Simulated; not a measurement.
The numbers below are computed, except where a source is named.
Problem. Neutral nobelium, 102 electrons, occupied as [Rn] 5f14 7s1 6f1 (not the ground configuration). Code: a radial shooting solver on a logarithmic mesh with Libxc functionals. Model: scalar-relativistic Kohn-Sham, PBE, spin-polarised, spherical densities, finite nucleus; open shells are filled with parallel spins first (spin-orbit coupling, left out, can overturn this in heavy ions); Fermi nuclear charge, rms radius 5.9 fm (estimated from 0.836 A^(1/3) + 0.57 fm). Some entries of the table are withheld. Estimate them.

| orbital | occ. | eigenvalue (eV) | <r> (bohr) | r(max) (bohr) |
|---|---|---|---|---|
| 1s up | 1 | -149943.2 | 0.01161 | 0.006633 |
| 1s down | 1 | -149943.2 | 0.01161 | 0.006633 |
| 2s up | 1 | -29217.69 | 0.04870 | 0.04084 |
| 2s down | 1 | -29217.69 | 0.04870 | 0.04084 |
| 2p up | 3 | -23261.25 | 0.04691 | 0.03612 |
| 2p down | 3 | -23261.25 | 0.04691 | 0.03612 |
| 3s down | 1 | -7612.227 | 0.1261 | 0.1166 |
| 3s up | 1 | -7612.226 | 0.1261 | 0.1166 |
| 3p down | 3 | -5996.294 | 0.1329 | 0.1221 |
| 3p up | 3 | -5996.293 | 0.1329 | 0.1221 |
| 3d down | 5 | -4812.655 | 0.1216 | 0.1004 |
| 3d up | 5 | -4812.655 | 0.1216 | 0.1004 |
| 4s up | 1 | -2051.226 | 0.2703 | 0.2585 |
| 4s down | 1 | -2051.223 | 0.2703 | 0.2585 |
| 4p up | 3 | -1525.762 | 0.2959 | 0.2815 |
| 4p down | 3 | -1525.757 | 0.2959 | 0.2815 |
| 4d up | 5 | -1074.601 | 0.3056 | 0.2839 |
| 4d down | 5 | -1074.595 | 0.3056 | 0.2839 |
| 4f up | 7 | -624.2453 | 0.2945 | 0.2421 |
| 4f down | 7 | -624.2422 | 0.2945 | 0.2421 |
| 5s down | 1 | -477.0491 | 0.5456 | 0.5236 |
| 5s up | 1 | -477.0463 | 0.5456 | 0.5236 |
| 5p down | 3 | -307.5805 | 0.6212 | 0.5884 |
| 5p up | 3 | -307.5762 | 0.6212 | 0.5884 |
| 5d up | 5 | -151.7314 | 0.7161 | 0.6544 |
| 5d down | 5 | -151.7309 | 0.7160 | 0.6544 |
| 6s up | 1 | (1) | (2) | 1.097 |
| 6s down | 1 | (3) | (4) | 1.096 |
| 6p up | 3 | -30.9047 | 1.564 | 1.353 |
| 6p down | 3 | -30.7386 | 1.556 | 1.351 |
| 5f up | 7 | -11.0158 | 1.057 | 0.7847 |
| 5f down | 7 | -10.9637 | 1.051 | 0.7845 |
| 7s up | 1 | -8.2872 | 3.410 | 2.943 |
| 7s down | 0 | -7.4350 | 3.358 | 2.924 |
| 6f up | 1 | -0.4731 | 16.36 | 15.86 |

Solution. 
(1) 6s up eigenvalue (eV): -68.8761
(2) 6s up <r> (bohr): 1.207
(3) 6s down eigenvalue (eV): -68.8328
(4) 6s down <r> (bohr): 1.206

Cost: the calculation behind this needed 0.47 s of wall time on one thread of Arm Neoverse V2. The host was shared with other jobs, which can slow a run.
